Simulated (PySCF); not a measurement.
**Heavy-atom effects in W(CO)6 (SMILES [O+]#[C-]->[W](<-[C-]#[O+])(<-[C-]#[O+])(<-[C-]#[O+])(<-[C-]#[O+])<-[C-]#[O+])**

Cartesian coordinates in Å; atom numbers follow the order of the lines, from 1:
```xyz
13

W     0.001    0.000    0.000
C    -0.010   -0.003    2.010
O    -0.018   -0.005    3.147
C     0.010    0.004   -2.011
O     0.016    0.008   -3.147
C     2.011    0.008    0.006
O     3.148    0.014    0.008
C    -2.010   -0.009   -0.008
O    -3.147   -0.015   -0.012
C    -0.010    2.010    0.003
O    -0.017    3.147    0.006
C     0.011   -2.010   -0.001
O     0.016   -3.147    0.000
```

[PySCF integrals, density fitting: GIAO shieldings; PBE/pcSseg-1 (x2c-TZVPall-2c with s functions decontracted on W), IEF-PCM water, Gaussian nuclear model, structure from GFN2-xTB] The geometry comes from tight binding, so the shape of the complex may be an artefact.

Equivalent atoms are averaged.

Isotropic shieldings, SFX2C-1e:
```
              atoms  σ (ppm)
                 W1     5066
O3/O5/O7/O9/O11/O13    -57.5
C2/C4/C6/C8/C10/C12    -18.0
```

Question: Give the shieldings of the two-component calculation and the changes.

Answer: 
```csv
atoms,place against the nearest atom past Zn,spin change,"σ, full (ppm)"
W1,itself,+3565,8632
O3/O5/O7/O9/O11/O13,2 bonds away,-1.5,-59.0
C2/C4/C6/C8/C10/C12,bonded,+8.5,-9.4
```

Spin change: spin–orbit X2C less spin-free X2C; at a heavy nucleus it also holds the spin-dependent field terms, which shield all compounds of the element alike (a few ppm at F already). At C2/C4/C6/C8/C10/C12 (bonded): shielded by 8.5 ppm, so its chemical shift falls against a spin-free estimate.

Question: How much does spin–orbit coupling lower the total energy, and what happens to the HOMO–LUMO gap?

Answer: With screened-nuclear spin–orbit coupling the energy falls by 323.8 eV, nearly all of it in the cores of the heavy atoms; the gap goes from 3.77 to 3.63 eV.

Run times: of two timed runs behind this (inputs of 13 atoms), the shorter took 2.9 min of wall time and the longer 5.7 min, on one thread of Intel Xeon Platinum 8259CL. The hosts were shared with other jobs, which can slow a run.
